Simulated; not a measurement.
The numbers below are computed, except where a source is named.
All-electron atom: Rg0.4+ in [Hg] 5f14 6p(up 3, down 2.6) 6d10 7s1 (fractional occupations, a model configuration). Code: a radial shooting solver on a logarithmic mesh with Libxc functionals. Model: scalar-relativistic Kohn-Sham, PBEsol, spin-polarised, spherical densities, finite nucleus; open shells are filled with parallel spins first (spin-orbit coupling, left out, can overturn this in heavy ions); Fermi nuclear charge, rms radius 6.05 fm (estimated from 0.836 A^(1/3) + 0.57 fm).

Normalised radial functions P(r) = r R(r), r in bohr:

r	6p down
0.002129	0.0181
0.002908	0.0285
0.003973	0.0444
0.005428	0.0679
0.007415	0.1009
0.01013	0.1433
0.01373	0.1892
0.01876	0.2261
0.02562	0.2243
0.03501	0.1459
0.04782	-0.0268
0.06534	-0.2342
0.08926	-0.3068
0.121	-0.0892
0.1653	0.3084
0.2258	0.3878
0.3084	-0.1242
0.4214	-0.6047
0.5757	-0.2299
0.7865	0.6766
1.066	1.1067
1.456	0.8359
1.989	0.3654
2.718	0.0937
3.713	0.0129
5.072	0.0008
6.929	0.0000

6p down: eigenvalue -60.613 eV, 4 radial nodes at r = 0.0459, 0.130, 0.291, 0.625 bohr, <r> = 1.19 bohr, 90 % of the charge inside 1.71 bohr.

Run time: the calculation behind this took 0.51 s of wall time on one thread (processor not recorded).
